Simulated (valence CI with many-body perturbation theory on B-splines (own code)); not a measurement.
# E1 transitions of Cm⁹⁰⁺

Computed by configuration interaction combined with many-body perturbation theory (CI+MBPT): four valence electrons over a frozen Dirac-Fock core [He], a basis of 11 s, 11 p, 9 d, 7 f, 5 g, 2 h, 1 i functions for each j, with the one-electron correlation potential Σ1 (screened to all orders), the two-electron term Σ2, the three-electron term Σ3, Breit, model QED; selected single and double excitations, second order for the rest (own B-spline code, finite nucleus).

No measured spectrum was set against this ion. As an estimate, large intervals hold to a few tenths of a per cent, small ones and those within an open d or f shell to about a per cent. Among the levels kept, up to 270 cm⁻¹ of a level comes from second order outside the variational space, and about a tenth of that is noise between levels of different J, which matters for small intervals.

Lines 51 to 100 of 180 in falling wavelength, among levels below 26807 eV, chosen from the strongest by gf and those to the six lowest levels. Wavelengths and rates use the calculated energies. Electric multipoles are in the length gauge, E1 and E2 with the static RPA response of the core. Weak lines are less certain than strong ones. Lines between different terms over intervals too small for the method are left out, as are lines whose strength nearly cancels. The highest levels of a list are the least certain.

Levels are named by their leading jj configuration (3d3/2^4 stands for four electrons in 3d with j = 3/2), which in mixed levels can hold well under half, so a name can repeat and another be missing. Letters in brackets count levels of one name in rising energy.

| λ vac (nm) | Upper | Lower | A (s⁻¹) | log gf | Branch % |
| --- | --- | --- | --- | --- | --- |
| 0.2269 | (2p1/2^2 2p3/2^2) J=2 | (2s 2p1/2^2 2p3/2) J=1 | 1.39e+14 | -0.27 | 48.4 |
| 0.2268 | (2s 2p3/2^3) J=2 | (2s^2 2p3/2^2) J=2 | 1.44e+14 | -0.26 | 98.4 |
| 0.2263 | (2p1/2 2p3/2^3) J=1 | (2s 2p1/2 2p3/2^2) J=1 [a] | 2.15e+14 | -0.30 | 48.8 |
| 0.2261 | (2p1/2 2p3/2^3) J=2 | (2s 2p1/2 2p3/2^2) J=1 [b] | 5.63e+13 | -0.67 | 13.0 |
| 0.2258 | (2p1/2 2p3/2^3) J=2 | (2s 2p1/2 2p3/2^2) J=2 [b] | 2.64e+14 | 0.00 | 60.8 |
| 0.2257 | (2p1/2^2 2p3/2 3s) J=1 | (2s 2p1/2^2 3s) J=0 | 1.00e+14 | -0.64 | 8.1 |
| 0.2257 | (2p1/2 2p3/2^3) J=2 | (2s 2p1/2 2p3/2^2) J=1 [a] | 4.00e+13 | -0.82 | 9.2 |
| 0.2254 | (2s 2p3/2^3) J=1 | (2s^2 2p3/2^2) J=0 | 9.42e+13 | -0.67 | 26.7 |
| 0.2253 | (2p3/2^4) J=0 | (2s 2p3/2^3) J=1 | 5.84e+14 | -0.35 | 99.5 |
| 0.2248 | (2s 2p1/2 2p3/2 3p1/2) J=1 [b] | (2s^2 2p1/2 3p1/2) J=1 | 1.99e+14 | -0.34 | 11.5 |
| 0.2248 | (2s 2p1/2 2p3/2 3p1/2) J=0 | (2s^2 2p1/2 3p1/2) J=1 | 2.03e+14 | -0.81 | 10.8 |
| 0.2248 | (2s 2p1/2 2p3/2 3p1/2) J=2 [c] | (2s^2 2p1/2 3p1/2) J=1 | 1.84e+14 | -0.16 | 16.6 |
| 0.2248 | (2s 2p1/2 2p3/2 3s) J=1 [b] | (2s^2 2p1/2 3s) J=1 | 1.47e+14 | -0.48 | 10.2 |
| 0.2247 | (2s 2p1/2 2p3/2 3s) J=0 | (2s^2 2p1/2 3s) J=1 | 2.03e+14 | -0.81 | 13.7 |
| 0.2247 | (2s 2p1/2 2p3/2 3p1/2) J=1 [c] | (2s^2 2p1/2 3p1/2) J=0 | 1.94e+14 | -0.36 | 14.5 |
| 0.2246 | (2p1/2^2 2p3/2 3p1/2) J=1 | (2s 2p1/2^2 3p1/2) J=0 | 9.66e+13 | -0.66 | 3.5 |
| 0.2245 | (2p1/2^2 2p3/2 3p1/2) J=2 | (2s 2p1/2^2 3p1/2) J=1 | 1.43e+14 | -0.27 | 5.2 |
| 0.2242 | (2s 2p1/2 2p3/2^2) J=0 | (2s^2 2p1/2 2p3/2) J=1 | 1.50e+14 | -0.95 | 99.6 |
| 0.2241 | (2s 2p1/2 2p3/2 3s) J=2 [c] | (2s^2 2p1/2 3s) J=1 | 1.79e+14 | -0.17 | 22.8 |
| 0.2240 | (2s 2p1/2 2p3/2 3s) J=1 [c] | (2s^2 2p1/2 3s) J=0 | 1.35e+14 | -0.51 | 19.3 |
| 0.2239 | (2s 2p1/2^2 2p3/2) J=1 | (2s^2 2p1/2^2) J=0 | 1.95e+14 | -0.36 | 99.9 |
| 0.2238 | (2p1/2^2 2p3/2 3s) J=2 | (2s 2p1/2^2 3s) J=1 | 1.42e+14 | -0.27 | 23.2 |
| 0.2235 | (2s 2p1/2 2p3/2^2) J=1 [a] | (2s^2 2p1/2 2p3/2) J=2 | 3.13e+13 | -1.15 | 10.5 |
| 0.2234 | (2s 2p1/2 2p3/2^2) J=2 [b] | (2s^2 2p1/2 2p3/2) J=2 | 2.71e+14 | 0.01 | 92.3 |
| 0.2231 | (2s 2p1/2 2p3/2^2) J=1 [b] | (2s^2 2p1/2 2p3/2) J=2 | 1.50e+14 | -0.47 | 94.6 |
| 0.2230 | (2p1/2^2 2p3/2^2) J=0 | (2s 2p1/2^2 2p3/2) J=1 | 3.01e+14 | -0.65 | 99.9 |
| 0.2229 | (2s 2p1/2 2p3/2^2) J=1 [a] | (2s^2 2p1/2 2p3/2) J=1 | 2.65e+14 | -0.23 | 89.0 |
| 0.2228 | (2s 2p1/2 2p3/2^2) J=2 [b] | (2s^2 2p1/2 2p3/2) J=1 | 2.21e+13 | -1.08 | 7.5 |
| 0.2225 | (2s 2p1/2 2p3/2^2) J=1 [b] | (2s^2 2p1/2 2p3/2) J=1 | 8.01e+12 | -1.75 | 5.0 |
| 0.2217 | (2p1/2^2 2p3/2^2) J=2 | (2s 2p1/2^2 2p3/2) J=2 | 1.47e+14 | -0.26 | 51.5 |
| 0.2217 | (2s 2p3/2^3) J=1 | (2s^2 2p3/2^2) J=2 | 2.56e+14 | -0.25 | 72.3 |
| 0.2201 | (2p1/2 2p3/2^3) J=2 | (2s 2p1/2 2p3/2^2) J=3 | 7.31e+13 | -0.58 | 16.8 |
| 0.2189 | (2p1/2 2p3/2^3) J=1 | (2s 2p1/2 2p3/2^2) J=2 [a] | 8.95e+13 | -0.71 | 20.3 |
| 0.1821 | (2s^2 2p1/2 4p1/2) J=1 | (2s^2 2p1/2 3s) J=1 | 1.94e+14 | -0.54 | 49.3 |
| 0.1820 | (2s^2 2p1/2 4p1/2) J=1 | (2s^2 2p1/2 3s) J=0 | 9.67e+13 | -0.84 | 24.6 |
| 0.1814 | (2s^2 2p1/2 4p1/2) J=0 | (2s^2 2p1/2 3s) J=1 | 2.83e+14 | -0.86 | 72.2 |
| 0.08570 | (2s^2 2p1/2 3p1/2) J=0 | (2s 2p1/2^2 2p3/2) J=1 | 1.21e+13 | -2.88 | 45.5 |
| 0.08435 | (2s 2p1/2^2 3s) J=1 | (2s 2p1/2^2 2p3/2) J=1 | 1.50e+14 | -1.32 | 16.0 |
| 0.08424 | (2s 2p1/2 2p3/2 3s) J=2 [b] | (2s 2p1/2 2p3/2^2) J=1 [b] | 3.18e+14 | -0.77 | 26.5 |
| 0.08400 | (2s 2p1/2^2 3s) J=0 | (2s 2p1/2^2 2p3/2) J=1 | 8.89e+14 | -1.03 | 100.0 |
| 0.08392 | (2p1/2^2 2p3/2 3s) J=2 | (2p1/2^2 2p3/2^2) J=2 | 4.68e+14 | -0.61 | 76.5 |
| 0.08385 | (2p1/2^2 2p3/2 3s) J=1 | (2p1/2^2 2p3/2^2) J=2 | 7.74e+14 | -0.61 | 62.7 |
| 0.08372 | (2s 2p1/2 2p3/2 3s) J=1 [b] | (2s 2p1/2 2p3/2^2) J=2 [b] | 6.54e+14 | -0.69 | 45.4 |
| 0.08363 | (2s 2p1/2 2p3/2 3s) J=2 [c] | (2s 2p1/2 2p3/2^2) J=2 [b] | 3.56e+14 | -0.73 | 45.4 |
| 0.08362 | (2s 2p1/2^2 3s) J=1 | (2s 2p1/2^2 2p3/2) J=2 | 7.85e+14 | -0.61 | 84.0 |
| 0.08362 | (2s 2p1/2 2p3/2 3s) J=3 | (2s 2p1/2 2p3/2^2) J=3 | 4.21e+14 | -0.51 | 64.7 |
| 0.08359 | (2s 2p1/2 2p3/2 3s) J=2 [a] | (2s 2p1/2 2p3/2^2) J=2 [a] | 4.19e+14 | -0.66 | 73.0 |
| 0.08353 | (2s^2 2p1/2 3s) J=1 | (2s^2 2p1/2 2p3/2) J=2 | 7.75e+14 | -0.61 | 71.3 |
| 0.08346 | (2s^2 2p1/2 3s) J=0 | (2s^2 2p1/2 2p3/2) J=1 | 9.35e+14 | -1.01 | 100.0 |
| 0.08344 | (2s^2 2p1/2 3s) J=1 | (2s^2 2p1/2 2p3/2) J=1 | 1.54e+14 | -1.32 | 14.1 |

Run time: the run behind this took 2.9 min of wall time on one thread of AMD EPYC 7R43 (Zen 3). The host was shared, so the time is rough.
